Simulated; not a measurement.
A set of 12 reactions (ligand exchange), with CCSD(T)/CBS values in kJ/mol:

```
                                                                           reaction      ΔE
            `O[SiH](F)N[SiH3]` + `CN[SiH2]Cl` → `CN([SiH2]Cl)[SiH](O)F` + `N[SiH3]`    10.9
`[SiH3]C[NH][AlH][SH]` + `N=C[O][AlH2]` → `[AlH2][O]/C=N\[SiH3]` + `C[NH][AlH][SH]`   -57.9
         `C=C(F)C[SiH3]` + `[OH][Al]([F])[F]` → `[F][Al]([F])[O][SiH3]` + `C=C(C)F`  -114.6
                                  `N[Si]Cl` + `CC(C)(C)O` → `CC(C)(C)O[Si]Cl` + NH₃   -34.4
             `CN[SiH]([SiH3])Cl` + `CN[SiH2]F` → `CN([SiH3])[SiH2]F` + `CN[SiH2]Cl`   -53.8
                                         `C=C(F)B(O)F` + CH₃OH → `COB(O)F` + `C=CF`  -112.5
                          `[CH3][GeH]([F])[Cl]` + H₂S → `[CH3][GeH]([F])[SH]` + HCl    27.6
          `O[SiH](F)N[SiH3]` + `O[Si]1(O)CO1` → `O[Si]1(O[SiH3])CO1` + `N[SiH](O)F`   -50.4
                            `[SiH3]SC1CO1` + `COB(O)F` → `COB(F)O[SiH3]` + `SC1CO1`   -30.7
                      `CC(O)(F)[SiH2]F` + `C[SiH2]N` → `C[SiH2]N[SiH2]F` + `CC(O)F`  -114.8
                  `FCOC[SiH3]` + `C=C[Si](O)(O)O` → `C=C[Si](O)(O)O[SiH3]` + `COCF`  -124.9
                           `[F][GeH2][Br]` + `O[SiH3]` → `[F][GeH2][O][SiH3]` + HBr    25.7
```

Isolated molecules relaxed with PBE0-D4/def2-TZVP; ΔE leaves out vibrations. CBS: MP2 limit from def2 TZ/QZ plus the TZ coupled-cluster correction, frozen cores. This one scheme is used for every species. Functionals use def2-TZVPP. B3LYP here is the variant with VWN-RPA as its local correlation; programs differ in this. For Br, Ge outer-core shells are correlated without core-valence functions, which leaves a few kJ/mol of doubt a bond. Scalar relativity is left out up to krypton. One conformer a species, not always the lowest.

Give the mean, mean absolute and largest difference (level minus CCSD(T)/CBS, kJ/mol) for: B3LYP-D4, ωB97X-V, ωB97M-V, PBE, B3LYP, HF/def2-TZVPP, MP2/def2-TZVPP, SCS-MP2/def2-TZVPP, CCSD/def2-TZVPP, CCSD(T)/def2-TZVPP, MP2/def2-QZVPP, SCS-MP2/def2-QZVPP, MP2/CBS(def2), CCSD/CBS(def2). (An estimate is asked.)

The calculation gave: 
```tsv
level	mean	mean absolute	largest
B3LYP-D4	-0.3	2.6	-7.1
ωB97X-V	1.5	1.7	4.1
ωB97M-V	1.3	1.8	4.2
PBE	10.3	10.4	22.8
B3LYP	1.0	4.6	8.7
HF/def2-TZVPP	-8.8	14.8	-28.9
MP2/def2-TZVPP	-2.2	2.7	-9.4
SCS-MP2/def2-TZVPP	-3.8	4.5	-10.8
CCSD/def2-TZVPP	-2.0	3.0	-5.6
CCSD(T)/def2-TZVPP	-0.9	1.1	-4.4
MP2/def2-QZVPP	-2.1	2.6	-9.0
SCS-MP2/def2-QZVPP	-3.7	4.4	-10.3
MP2/CBS(def2)	-1.3	2.6	-7.8
CCSD/CBS(def2)	-1.1	2.3	-4.3
```

The largest T1 diagnostic in the set is 0.015, for `N=C[O][AlH2]` (customary mark 0.02).

CCSD(T)/CBS is a level of theory with its own doubt, and the functionals carry their triple-zeta basis error, so these figures describe this set and don't rank the functionals.

Wall-clock times of runs on species here (2 to 16 atoms): PBE0-D4/def2-TZVPP single point (45 runs), 0.2 to 10 s each on 2 to 4 threads, plus one NVIDIA H100 GPU for 4 of the runs; B97M-V/def2-TZVPP single point (32 runs), 0.55 to 25 s each on 2 to 4 threads, plus one NVIDIA H100 GPU for one of the runs; MP2/def2-QZVPP single point (37 runs), 3.6 to 53 s each on 2 to 4 threads, plus one NVIDIA H100 GPU for 4 of the runs; PBE0-D4/def2-TZVP vibrational analysis (31 runs), 1.5 s to 6.6 min each on 2 to 4 threads, plus one NVIDIA H100 GPU for one of the runs. They ran on various AMD EPYC, Arm Neoverse and Intel Xeon processors (where recorded). Some hosts and some GPUs were shared with other jobs. The program was a development build.
